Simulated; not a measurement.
Reactions of CH$_{6}$O$_{2}$Si$_{2}$ (`O[SiH2][SiH]1CO1`).

Computed with an electronic-structure code on PBE0-D4/def2-TZVP structures; ΔE is electronic, products minus reactants. CCSD(T)/CBS adds triple-zeta CCSD(T) − MP2 to the extrapolated MP2 energy (def2 sets, frozen cores). This one scheme is used for every species, atoms too. No spin–orbit coupling; open shells (•) take unrestricted orbitals. Spin–orbit coupling would lower the free atoms: a little for C, O, Si. For Br outer-core shells are correlated without core-valence functions, so the limit isn't a true one: a few kJ/mol of doubt a bond, and 10 to 20 or more in all where bonds break to atoms. Scalar relativity is left out up to krypton. One conformer a species, not always the lowest.

**Question.** Order these by ΔE at CCSD(T)/CBS, lowest first. (An estimate is asked.)
A. `O[SiH2][SiH]1CO1` → C• + 6 H• + 2 O• + 2 Si•
B. `O[SiH2][SiH]1CO1` → `O[SiH]1C[SiH2]O1`
C. `O[SiH2][SiH]1CO1` + `[F][AlH][NH][SiH3]` → `O[SiH2][AlH][F]` + `[SiH3]N[SiH]1CO1`
D. `O[SiH2][SiH]1CO1` → `O=C([SiH3])O[SiH3]`
E. `O[SiH2][SiH]1CO1` + `SS` → `SS[SiH]1CO1` + silanol
F. `O[SiH2][SiH]1CO1` + `C[SiH2]F` → `F[SiH]1CO1` + `C[SiH2][SiH2]O`
G. `O[SiH2][SiH]1CO1` + HBr → `Br[SiH]1CO1` + silanol

**Answer.** B (-78.9 kcal/mol), G (-24.3 kcal/mol), E (-17.1 kcal/mol), D (-1.4 kcal/mol), F (+0.5 kcal/mol), C (+8.2 kcal/mol), A (+936.6 kcal/mol).

Largest T1 diagnostic: 0.016, for `O=C([SiH3])O[SiH3]`.

Wall-clock times of runs on species here (2 to 12 atoms): PBE0-D4/def2-TZVP relaxation (14 runs), 2.5 to 52 s each; PBE0-D4/def2-TZVP vibrational analysis (10 runs), 3.5 s to 2.8 min each. They ran on 2 to 4 threads of various AMD EPYC, Arm Neoverse and Intel Xeon processors (where recorded). Some hosts were shared, and the program was a development build.
